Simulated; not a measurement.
Reactions of C6H12 (`CC1CCCC1`).

Computed with an electronic-structure code on PBE0-D4/def2-TZVP structures; ΔE is electronic, products minus reactants. CBS: MP2 limit from def2 TZ/QZ plus the TZ coupled-cluster correction, frozen cores. Double bonds are as drawn, so ΔE can hold a change between cis and trans. Functionals use def2-TZVPP. Elements past krypton have def2 core potentials. For Ga, Sb outer-core shells are correlated without core-valence functions, which leaves a few kJ/mol of doubt a bond. Scalar relativity is left out up to krypton. One conformer a species, not always the lowest.

| reaction | MP2/CBS(def2) (kJ/mol) | PBE-D4 (kJ/mol) |
| --- | --- | --- |
| `CC1CCCC1` + `[CH3][Ga]([NH2])[OH]` → `C[O][Ga]([CH3])[NH2]` + `C1CCCC1` | 76 | 62 |
| `CC1CCCC1` + `[NH2][SbH][OH]` → `C[O][SbH][NH2]` + `C1CCCC1` | 65 | 53 |
| `CC1CCCC1` → `C=CCC(C)C` | 73 | 69 |
| `CC1CCCC1` → `C/C=C/C(C)C` | 63 | 55 |
| `CC1CCCC1` → `C/C=C\C(C)C` | 66 | 58 |

Problem. Give the CCSD(T)/CBS values in the same order. (Estimate.)

Solution. The calculation gave: 69, 60, 65, 56, 59 kJ/mol.

Largest T1 diagnostic: 0.014, for `[NH2][SbH][OH]`.

Wall-clock times of runs on species here: PBE0-D4/def2-TZVP vibrational analysis (4 runs), 80 s to 3.6 min each. They ran on 2 to 4 threads of various AMD EPYC, Arm Neoverse and Intel Xeon processors, plus one NVIDIA H100 GPU for one of the runs. Shared hosts and GPUs; development build.
